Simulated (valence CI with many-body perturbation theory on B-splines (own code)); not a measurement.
**Ra⁸²⁺: fill in the table**

Method: configuration interaction combined with many-body perturbation theory (CI+MBPT): four valence electrons over a frozen Dirac-Fock core [He], a basis of 11 s, 11 p, 9 d, 7 f, 5 g, 2 h, 1 i functions for each j, with the one-electron correlation potential Σ1, the two-electron term Σ2, the three-electron term Σ3, Breit, model QED; selected CI, second order for the rest (own B-spline code, finite nucleus).

The last digits are not significant, and no measured levels were compared; by estimate large intervals hold to a few tenths of a per cent, small ones and those within an open d or f shell to about a per cent. Among the levels kept, up to 280 cm⁻¹ of a level comes from second order outside the variational space, and about a tenth of that is noise between levels of different J, which matters for small intervals.

| Level | E (eV) |
| --- | --- |
| (2s^2 2p1/2^2) J=0 | 0.0 |
| (2s^2 2p1/2 2p3/2) J=1 | 3207.8 |
| (2s^2 2p1/2 2p3/2) J=2 | ? |
| (2s 2p1/2^2 2p3/2) J=2 | ? |
| (2s 2p1/2^2 2p3/2) J=1 | 3727.2 |
| (2s^2 2p3/2^2) J=2 | ? |
| (2s^2 2p3/2^2) J=0 | 6556.0 |
| (2s 2p1/2 2p3/2^2) J=2 [a] | 6789.8 |
| (2s 2p1/2 2p3/2^2) J=3 | 6836.4 |
| (2s 2p1/2 2p3/2^2) J=0 | ? |
| (2s 2p1/2 2p3/2^2) J=1 [a] | 6953.8 |
| (2s 2p1/2 2p3/2^2) J=2 [b] | 6959.9 |
| (2s 2p1/2 2p3/2^2) J=1 [b] | 6966.3 |
| (2p1/2^2 2p3/2^2) J=2 | ? |
| (2p1/2^2 2p3/2^2) J=0 | ? |
| (2s 2p3/2^3) J=2 | 10133.0 |
| (2s 2p3/2^3) J=1 | 10243.9 |
| (2p1/2 2p3/2^3) J=1 | 10625.2 |
| (2p1/2 2p3/2^3) J=2 | 10642.5 |
| (2p3/2^4) J=0 | 13932.6 |

Levels are named by their leading jj configuration (3d3/2^4 stands for four electrons in 3d with j = 3/2), which in mixed levels can hold well under half, so a name can repeat and another be missing. Letters in brackets count levels of one name in rising energy.

Problem. The levels stand in rising order. What does the calculation give for the missing energies?

Solution. (2s^2 2p1/2 2p3/2) J=2 3225.1; (2s 2p1/2^2 2p3/2) J=2 3615.3; (2s^2 2p3/2^2) J=2 6474.4; (2s 2p1/2 2p3/2^2) J=0 6925.4; (2p1/2^2 2p3/2^2) J=2 7390.6; (2p1/2^2 2p3/2^2) J=0 7474.3.

Cost: the run behind this needed 3.9 min of wall time on one thread of Arm Neoverse V1. The host was shared with other jobs, which can slow a run.
